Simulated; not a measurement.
Question: The table gives one normalised radial function P(r) = r R(r) (large component) of Es+ in [Xe] 4f14 5d10 5f11 6s1 6p6 7s1 7p1 (r in bohr). Calculated with a radial shooting solver on a logarithmic mesh with Libxc functionals: Dirac Kohn-Sham, PBE, spin-unpolarised, spherical densities, finite nucleus; open shells are shared between the two j in proportion to 2j + 1; Fermi nuclear charge, rms radius 5.85 fm (estimated from 0.836 A^(1/3) + 0.57 fm).

r           P
0.002216   0.0107
0.003051   0.0144
0.004235   0.0197
0.00588    0.0268
0.008162   0.0360
0.01133    0.0467
0.0156     0.0562
0.02166    0.0599
0.03007    0.0488
0.04174    0.0144
0.05794   -0.0392
0.0798    -0.0799
0.1108    -0.0582
0.1538     0.0400
0.2135     0.1140
0.294      0.0352
0.4081    -0.1324
0.5665    -0.1258
0.7864     0.1092
1.092      0.2674
1.503      0.1209
2.087     -0.2352
2.897     -0.5219
4.022     -0.5524
5.583     -0.3457
7.689     -0.1269
10.67     -0.0223
14.82     -0.0015

Which n and l does it have? It may be an empty orbital.

Answer: n = 7, l = 1: the number of nodes gives n - l - 1 = 5, the rise at small r points to l (for j = l - 1/2 the large component starts outside the nucleus as r^gamma with gamma = sqrt(l^2 - (Z/c)^2) = 0.69 and the r^(l+1) term takes over further out; the orbital of l - 1 with the same j starts with the same power, but with a larger coefficient, and does not steepen), and the extent must fit the shell. The curve is that of 7p1/2; the two j differ most near the nucleus, where j = l - 1/2 has the larger amplitude, and in heavy atoms j = l - 1/2 is also the more compact. 7p1/2: eigenvalue -7.789 eV, 5 radial nodes at r = 0.0459, 0.137, 0.315, 0.687, 1.70 bohr, <r> = 4.03 bohr, 90 % of the charge inside 5.84 bohr.

Time and hardware: the run behind this took 0.29 s on one thread (processor not recorded).
